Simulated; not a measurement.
Reactions of CH$_{7}$BSSi (`BC[SiH2]S`).

Calculated with an electronic-structure code (gas phase, PBE0-D4/def2-TZVP geometries, no zero-point term in ΔE). CCSD(T)/CBS is the MP2 limit (def2-TZVPP, def2-QZVPP) plus CCSD(T) − MP2 in def2-TZVPP, frozen cores. This one scheme is used for every species. DFT in def2-TZVPP. For Ga, Se outer-core shells are correlated without core-valence functions, which leaves a few kJ/mol of doubt a bond. Scalar relativity is left out up to krypton. Each species was taken in one conformer, which may not be the lowest.

```csv
reaction,PBE-D4 (eV),ωB97X-V (eV),CCSD(T)/CBS(def2) (eV)
`BC[SiH2]S` + H₂S → `S[SiH2]S` + `BC`,-0.44,-0.44,-0.43
`BC[SiH2]S` + `[GaH3]` → `S[SiH2][GaH2]` + `BC`,-0.12,0.01,-0.02
`BC[SiH2]S` + `C[SiH2]O` → `O[SiH2]C[SiH2]S` + `BC`,0.12,0.09,0.09
`BC[SiH2]S` + HCl → `S[SiH2]CCl` + BH₃,1.08,0.99,1.02
`BC[SiH2]S` + `OCS` → `OCS[SiH2]S` + `BC`,-0.69,-0.60,-0.61
`BC[SiH2]S` + `N=C[SeH]` → `BC/N=C/[SeH]` + `[SiH3]S`,0.81,0.78,0.83
`BC[SiH2]S` + HCl → `S[SiH2]Cl` + `BC`,-0.81,-0.87,-0.84
```

Largest T1 diagnostic: 0.013, for `S[SiH2][GaH2]`.

Wall-clock times of runs on species here: PBE0-D4/def2-TZVP vibrational analysis (14 runs), 1.5 s to 3.4 min each. They ran on 2 threads of various AMD EPYC, Arm Neoverse and Intel Xeon processors (where recorded). Some shared hosts; development build.
